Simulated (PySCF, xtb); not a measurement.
C3H10AlN, SMILES CC[N](C)[AlH2].

GFN2-xTB in xtb 6.7.1 at its own geometry gives an orbital gap of 3.78 eV and a dipole moment of 1.43 D.

Geometry optimised at B3LYP-D3(BJ)/def2-SVP. Other conformers were not sampled.

Problem. What does PBE/def2-TZVP in PySCF give? (Estimate from the structure and the level; the computed values follow.)

Solution. gap 3.75 eV (levels -5.26 and -1.51 eV), dipole 1.20 D.
